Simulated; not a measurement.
Reactions of AlH5OSeSi, SMILES `[OH][AlH][SiH2][SeH]`.

Calculated with an electronic-structure code (gas phase, PBE0-D4/def2-TZVP geometries, no zero-point term in ΔE). CBS: MP2 limit from def2 TZ/QZ plus the TZ coupled-cluster correction, frozen cores. This one scheme is used for every species. Double bonds are as drawn, so ΔE can hold a change between cis and trans. Functionals use def2-TZVPP. B3LYP here is the variant with VWN-RPA as its local correlation; programs differ in this. Elements past krypton have def2 core potentials. For Br, Ga, I, Se outer-core shells are correlated without core-valence functions, which leaves a few kJ/mol of doubt a bond. Scalar relativity is left out up to krypton. One conformer a species, not always the lowest.

```tsv
reaction	PBE-D4 (eV)	ωB97X-V (eV)	B3LYP-D4 (eV)
`[OH][AlH][SiH2][SeH]` + `ClCI` → `ClC[SiH2][SeH]` + `[OH][AlH][I]`	-1.91	-2.12	-2.06
`[OH][AlH][SiH2][SeH]` + `[CH3][GaH][F]` → `[CH3][Ga]([F])[SeH]` + `[OH][AlH][SiH3]`	-0.47	-0.48	-0.50
`[OH][AlH][SiH2][SeH]` + CH₄ → `[CH3][AlH][OH]` + `[SiH3][SeH]`	0.26	0.13	0.16
`[OH][AlH][SiH2][SeH]` + `[SiH3]Br` → `[OH][AlH][SiH3]` + `[SeH][SiH2]Br`	-0.02	0.00	0.00
`[OH][AlH][SiH2][SeH]` + BH₃ → `[BH2][AlH][OH]` + `[SiH3][SeH]`	0.43	0.36	0.40
`[OH][AlH][SiH2][SeH]` + `[CH3][AlH][SiH3]` → `[CH3][AlH][SiH2][SeH]` + `[OH][AlH][SiH3]`	0.02	0.01	0.01
`[OH][AlH][SiH2][SeH]` + `CO/C=C/F` → `CO[SiH2][SeH]` + `[OH][AlH]/[CH]=C/F`	-1.53	-1.77	-1.79
`[OH][AlH][SiH2][SeH]` + `SBS` → `SB[SiH2][SeH]` + `[OH][AlH][SH]`	-0.15	-0.24	-0.24
`[OH][AlH][SiH2][SeH]` + `BS` → `SB[SiH2][SeH]` + `[OH][AlH2]`	0.22	0.19	0.18
`[OH][AlH][SiH2][SeH]` + `CC[SiH2]P` → `[OH][AlH][SiH2]P` + `CC[SiH2][SeH]`	-0.05	-0.04	-0.05
```

Question: Give the CCSD(T)/CBS values in the same order. (Best estimate.)

Answer: Computed: -2.12, -0.50, 0.14, 0.00, 0.38, 0.01, -1.87, -0.28, 0.18, -0.05 eV.

Largest T1 diagnostic: 0.015, for `BS`.

Wall-clock times of runs on species here (4 to 13 atoms): PBE-D4/def2-TZVPP single point (27 runs), 0.3 to 7.5 s each on 2 to 4 threads; PBE0-D4/def2-TZVP vibrational analysis (24 runs), 1.7 s to 3.2 min each on 2 to 4 threads, plus one NVIDIA H100 GPU for one of the runs. They ran on various AMD EPYC, Arm Neoverse and Intel Xeon processors (where recorded). Some hosts and some GPUs were shared, and the program was a development build.
